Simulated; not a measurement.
Values are calculated unless marked as measured or tabulated.
Bh4+, 103 electrons, occupied as [Rn] 5f14 6d3.

Level of theory: scalar-relativistic Kohn-Sham, LDA (Slater exchange, Perdew-Wang correlation), spin-unpolarised, spherical densities, finite nucleus; Fermi nuclear charge, rms radius 5.97 fm (estimated from 0.836 A^(1/3) + 0.57 fm) (a radial shooting solver on a logarithmic mesh with Libxc functionals).

Energy parts (eV):
part                       energy
total                 -1128098.45
kinetic                1438148.06
electron-nucleus      -2953605.72
Hartree                 403809.05
exchange-correlation    -16449.84

Orbitals (lengths in bohr, moments of r in powers of bohr; <r^-3> diverges for s and p1/2):
[
 {"orbital": "1s", "occ.": "2", "eigenvalue (eV)": "-169785.0", "<r^-3>": "-", "<r>": "0.01070"},
 {"orbital": "2s", "occ.": "2", "eigenvalue (eV)": "-33835.64", "<r^-3>": "-", "<r>": "0.04486"},
 {"orbital": "2p", "occ.": "6", "eigenvalue (eV)": "-26248.13", "<r^-3>": "93170", "<r>": "0.04412"},
 {"orbital": "3s", "occ.": "2", "eigenvalue (eV)": "-8975.711", "<r^-3>": "-", "<r>": "0.1166"},
 {"orbital": "3p", "occ.": "6", "eigenvalue (eV)": "-6936.169", "<r^-3>": "24030", "<r>": "0.1247"},
 {"orbital": "3d", "occ.": "10", "eigenvalue (eV)": "-5570.871", "<r^-3>": "2256", "<r>": "0.1146"},
 {"orbital": "4s", "occ.": "2", "eigenvalue (eV)": "-2520.063", "<r^-3>": "-", "<r>": "0.2491"},
 {"orbital": "4p", "occ.": "6", "eigenvalue (eV)": "-1858.511", "<r^-3>": "6826", "<r>": "0.2759"},
 {"orbital": "4d", "occ.": "10", "eigenvalue (eV)": "-1338.678", "<r^-3>": "600.3", "<r>": "0.2848"},
 {"orbital": "4f", "occ.": "14", "eigenvalue (eV)": "-837.1544", "<r^-3>": "140.4", "<r>": "0.2720"},
 {"orbital": "5s", "occ.": "2", "eigenvalue (eV)": "-650.2363", "<r^-3>": "-", "<r>": "0.4962"},
 {"orbital": "5p", "occ.": "6", "eigenvalue (eV)": "-432.5218", "<r^-3>": "1883", "<r>": "0.5694"},
 {"orbital": "5d", "occ.": "10", "eigenvalue (eV)": "-247.6846", "<r^-3>": "142.8", "<r>": "0.6489"},
 {"orbital": "5f", "occ.": "14", "eigenvalue (eV)": "-78.3813", "<r^-3>": "21.70", "<r>": "0.8264"},
 {"orbital": "6s", "occ.": "2", "eigenvalue (eV)": "-139.7717", "<r^-3>": "-", "<r>": "1.048"},
 {"orbital": "6p", "occ.": "6", "eigenvalue (eV)": "-85.2870", "<r^-3>": "335.2", "<r>": "1.308"},
 {"orbital": "6d", "occ.": "3", "eigenvalue (eV)": "-42.6244", "<r^-3>": "15.37", "<r>": "1.816"}
]

The highest occupied level is 6d at -42.624 eV. For comparison, the ionisation energy in NIST's Atomic Spectra Database is 49.0 eV (semi-empirical). In exact Kohn-Sham theory the highest level is minus the ionisation energy, but local and semilocal functionals leave it too shallow, through self-interaction and a potential that decays too fast; potentials with the right tail come closer.

Beside tabulated values, note that spin-unpolarised runs miss the spin-polarisation part of the exchange energy of open shells, and scalar-relativistic runs lack spin-orbit coupling.

Time and hardware: the calculation behind this needed 0.14 s on one thread (processor not recorded).
